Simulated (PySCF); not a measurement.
Input for PySCF:
```python
from pyscf import gto, scf, dft

mol = gto.M(
    atom='''
C     0.00000000   -0.00000000    0.00000000
Cl    1.00088777    1.00971528    1.05264163
Cl   -1.03919169   -1.03455449    0.98951166
Cl   -1.00311144    1.03279645   -1.02783977
Cl    1.04141537   -1.00795724   -1.01431351
''',
    basis='6-31g',
    verbose=4,
)

mf = dft.RKS(mol)
mf.xc = 'tpss'
mf.kernel()
```

**Question.** Predict the number of basis functions from PySCF with TPSS/6-31G.

**Answer.** 61

**Question.** Give the Mulliken (on the basis functions themselves) charges in atom order at the level TPSS/6-31G.

**Answer.** C1 -0.86, Cl2 0.21, Cl3 0.21, Cl4 0.21, Cl5 0.21

**Question.** Predict the nuclear repulsion energy from TPSS/6-31G.

**Answer.** 439.6912 Eh

**Question.** What is the computed HOMO-LUMO gap (TPSS/6-31G)?

**Answer.** 5.36 eV

**Question.** Give the dipole moment at the level TPSS/6-31G.

**Answer.** 0.00 D

**Question.** What is the computed total energy (TPSS/6-31G)?

**Answer.** -1878.7925 Eh
